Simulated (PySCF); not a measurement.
## Highest orbital energy against ionisation energy along the halogens

Calculated with PySCF 2.14, no spin-orbit coupling. Each cell gives −ε(HOMO) / ΔSCF in eV; NIST values include spin-orbit coupling, (s) semi-empirical, (t) theoretical.

```csv
species,UHF,LDA,PBE,PBE0,r2SCAN,NIST (lowest levels)
"F²⁺ (aug-cc-pCVTZ-DK with one added diffuse shell each of s, p, d, f type, spin-free X2C)",63.844 / 62.226,51.574 / 63.151,51.550 / 62.828,54.797 / 62.906,52.785 / 63.148,62.708 (s)
"Cl²⁺ (aug-cc-pCVTZ-DK with one added diffuse shell each of s, p, d, f type, spin-free X2C)",39.691 / 38.958,33.028 / 39.661,33.094 / 39.576,34.952 / 39.659,33.759 / 39.825,39.8 ± 0.11 (s)
"I²⁺ (aug-cc-pwCVTZ-DK3 with one added diffuse shell each of s, p, d, f type, spin-free X2C)",30.324 / 29.850,25.562 / 30.499,25.489 / 30.286,26.912 / 30.402,26.002 / 30.560,29.57 ± 0.025
"At²⁺ (aug-cc-pwCVTZ-DK3 with one added diffuse shell each of s, d, f type, spin-free X2C)",28.668 / 28.230,24.194 / 28.860,24.080 / 28.615,25.435 / 28.735,24.584 / 28.873,26.58 ± 0.05 (s)
```

How far is −ε(HOMO) from ΔSCF on average for each method, and why?

UHF 0.82 eV; LDA -6.95 eV; PBE -6.77 eV; PBE0 -4.90 eV; r2SCAN -6.32 eV. Hartree-Fock orbital energies lack relaxation and so exceed the ΔSCF value; semilocal functionals have convex E(N) from self-interaction, so their HOMO lies far too high; exact exchange moves hybrids part of the way back.
